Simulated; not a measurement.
Exchange energies: the exact (Fock) value of the Kohn-Sham orbitals and density-functional approximations, in hartree. Species: Cr [Ar] 3d5 4s1; Al+ [Ne] 3s2; Rn3+ [Hg] 6p3; Ac+ [Rn] 7s2. Method: non-relativistic Kohn-Sham, LDA (Slater exchange, Perdew-Wang correlation), spin-polarised, spherical densities, point nucleus; computed with a radial shooting solver on a logarithmic mesh with Libxc functionals. Every spin shell is full or empty, so the densities are truly spherical. Functionals are evaluated on that one density, not self-consistently.

| functional | Cr | Al+ | Rn3+ | Ac+ |
|---|---|---|---|---|
| exact | -47.5747 | -17.8134 | -386.440 | -408.090 |
| LDA | -44.530 | -16.320 | -372.08 | -393.15 |
| PBE | -47.503 | -17.742 | -385.01 | -406.59 |
| PBEsol | -46.296 | -17.180 | -379.57 | -400.92 |
| revPBE | -47.636 | -17.828 | -385.32 | -406.90 |
| PW91 | -47.711 | -17.816 | -386.48 | -408.14 |
| PW86 | -47.870 | -17.951 | -384.71 | -406.23 |
| OPTX | -47.908 | -17.823 | -393.96 | -416.13 |
| AM05 | -44.854 | -16.524 | -372.80 | -393.86 |
| SOGGA | -46.284 | -17.172 | -379.54 | -400.90 |
| B86b | -47.767 | -17.860 | -386.30 | -407.93 |
| G96 | -47.829 | -17.845 | -388.13 | -409.88 |
| APBE | -47.976 | -17.958 | -387.21 | -408.88 |
| TPSS | -47.760 | -17.885 | -384.61 | -406.10 |
| MVS | -47.628 | -17.781 | -386.60 | -408.14 |

Cost: 4 timed runs behind this needed 0.13 to 0.35 s of wall time each, on one thread (processor not recorded).
